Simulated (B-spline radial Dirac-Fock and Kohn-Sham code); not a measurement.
X-ray form factors of rutherfordium in several charge states

Level of theory: configuration-average Dirac-Fock orbitals; a radial atomic solver.

Configurations: Rf⁷⁷⁺ [Ar] 3d9; Rf⁷⁹⁺ [Ar] 3d7; Rf⁸⁰⁺ [Ar] 3d6; Rf⁸¹⁺ [Ar] 3d5; Rf⁸²⁺ [Ar] 3d4; Rf⁸³⁺ [Ar] 3d3. The first column is f₀ of Rf⁷⁷⁺, the others are differences from it.

| s (Å⁻¹) | Rf⁷⁷⁺ | Δ Rf⁷⁹⁺ | Δ Rf⁸⁰⁺ | Δ Rf⁸¹⁺ | Δ Rf⁸²⁺ | Δ Rf⁸³⁺ |
| --- | --- | --- | --- | --- | --- | --- |
| 0 | 27.000 | -2.000 | -3.000 | -4.000 | -5.000 | -6.000 |
| 0.05 | 26.995 | -1.999 | -2.999 | -3.999 | -4.998 | -5.998 |
| 0.1 | 26.978 | -1.997 | -2.996 | -3.995 | -4.994 | -5.993 |
| 0.15 | 26.951 | -1.994 | -2.992 | -3.989 | -4.986 | -5.984 |
| 0.2 | 26.913 | -1.990 | -2.985 | -3.980 | -4.975 | -5.971 |
| 0.25 | 26.864 | -1.984 | -2.976 | -3.969 | -4.962 | -5.954 |
| 0.3 | 26.805 | -1.977 | -2.966 | -3.955 | -4.945 | -5.934 |
| 0.35 | 26.735 | -1.969 | -2.954 | -3.939 | -4.925 | -5.911 |
| 0.4 | 26.655 | -1.960 | -2.940 | -3.921 | -4.902 | -5.884 |
| 0.45 | 26.564 | -1.949 | -2.924 | -3.900 | -4.877 | -5.853 |
| 0.5 | 26.463 | -1.937 | -2.907 | -3.877 | -4.848 | -5.819 |
| 0.6 | 26.232 | -1.910 | -2.867 | -3.824 | -4.783 | -5.742 |
| 0.7 | 25.962 | -1.879 | -2.820 | -3.763 | -4.707 | -5.651 |
| 0.8 | 25.655 | -1.844 | -2.768 | -3.693 | -4.620 | -5.549 |
| 0.9 | 25.313 | -1.804 | -2.709 | -3.616 | -4.524 | -5.435 |
| 1 | 24.938 | -1.761 | -2.645 | -3.531 | -4.420 | -5.310 |
| 1.1 | 24.533 | -1.715 | -2.576 | -3.440 | -4.307 | -5.176 |
| 1.2 | 24.100 | -1.665 | -2.503 | -3.343 | -4.186 | -5.033 |
| 1.4 | 23.160 | -1.559 | -2.344 | -3.133 | -3.927 | -4.723 |
| 1.6 | 22.138 | -1.444 | -2.174 | -2.908 | -3.647 | -4.390 |

Values without a named source are computed, but for edge energies of neutral atoms, which are taken from tables.
